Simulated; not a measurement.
Reactions of H3IOSi (`O[SiH2]I`).

Calculated with an electronic-structure code (gas phase, PBE0-D4/def2-TZVP geometries, no zero-point term in ΔE). CBS: MP2 limit from def2 TZ/QZ plus the TZ coupled-cluster correction, frozen cores. This one scheme is used for every species. Functionals use def2-TZVPP. def2 core potentials past Kr. For I outer-core shells are correlated without core-valence functions, which leaves a few kJ/mol of doubt a bond. One conformer a species, not always the lowest. Close contacts that the SMILES don't draw, and that count in the energies: Cl···B 2.28 Å in `B[SiH2][SiH2]Cl`.

```csv
reaction,CCSD/CBS(def2) (kJ/mol),ωB97M-V (kJ/mol),MP2/CBS(def2) (kJ/mol),B2PLYP (kJ/mol),CCSD(T)/CBS(def2) (kJ/mol)
`O[SiH2]I` + `O[SiH](O)O` → `O[SiH2]O[SiH](O)O` + HI,-39,-40,-29,-40,-38
`O[SiH2]I` + `B[SiH2][SiH2]Cl` → `O[SiH2][SiH2][SiH2]Cl` + `BI`,-4,9,7,-6,-1
`O[SiH2]I` + `CBO` → `CB(O)[SiH2]I` + H₂O,113,116,115,121,109
`O[SiH2]I` + `FC1=CCC1F` → `O[SiH](F)I` + `FC1=CCC1`,-232,-225,-243,-228,-232
`O[SiH2]I` + `C[SiH](I)CF` → `FC[SiH2]I` + `C[SiH](O)I`,3,2,4,3,3
```

Largest T1 diagnostic: 0.012, for `B[SiH2][SiH2]Cl`.

Wall-clock times of runs on species here: CCSD(T)/def2-TZVPP single point (16 runs), 0.3 s to 6.9 min each. They ran on 2 to 4 threads of various AMD EPYC, Arm Neoverse and Intel Xeon processors (where recorded), plus one NVIDIA H100 GPU for 2 of the runs. Some shared hosts and GPUs; development build.
